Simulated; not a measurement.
Program: an electronic-structure code. Geometries: PBE0-D4/def2-TZVP. ΔE: electronic, gas phase. CBS: MP2 limit from def2 TZ/QZ plus the TZ coupled-cluster correction, frozen cores. This one scheme is used for every species. Functionals use def2-TZVPP. HSE06 is defined as in plane-wave codes. For Ga outer-core shells are correlated without core-valence functions, which leaves a few kJ/mol of doubt a bond. Scalar relativity is left out up to krypton.

Consider the formal exchange of groups at a Zn–Ga bond: `[SiH3][Zn][GaH2]` + BH₃ → `[BH2][Zn][SiH3]` + `[GaH3]`.

CCSD(T)/CBS gives +67.8 kJ/mol.

(1) Another level gave +66.6 kJ/mol. Which?
A. ωB97X-V/def2-TZVPP
B. LC-ωPBE/def2-TZVPP
C. HSE06-D4/def2-TZVPP
D. BHLYP-D4/def2-TZVPP

Largest T1 diagnostic among the species: 0.014.

Answers

(1) C. HSE06-D4 66.6, LC-ωPBE 55.3, ωB97X-V 60.8, BHLYP-D4 73.9 kJ/mol.

In def2-TZVPP, CCSD(T) changes the Hartree–Fock value by −12.0 kJ/mol (the triples alone add −1.1 kJ/mol) and MP2 by −10.9 kJ/mol. From r2SCAN to r2SCAN0 (25 % exact exchange), in def2-TZVPP and without D4, ΔE moves by +3.4 kJ/mol. At CCSD(T), def2-SVP lies −3.1 kJ/mol from the extrapolated value and def2-TZVPP −4.7 kJ/mol.

CCSD(T)/CBS has its own doubt, a few kJ/mol and more with outer-core shells, so smaller differences from it don't rank the levels.

Wall-clock times of runs on species here (4 to 8 atoms): CCSD(T)/def2-SVP single point (2 runs), 0.3 to 0.65 s each on 2 threads; PBE0-D4/def2-TZVP vibrational analysis (4 runs), 3.5 s to 1.9 min each on 2 to 4 threads. The processor was Arm Neoverse V1 (where recorded). Some hosts were shared, and the program was a development build.
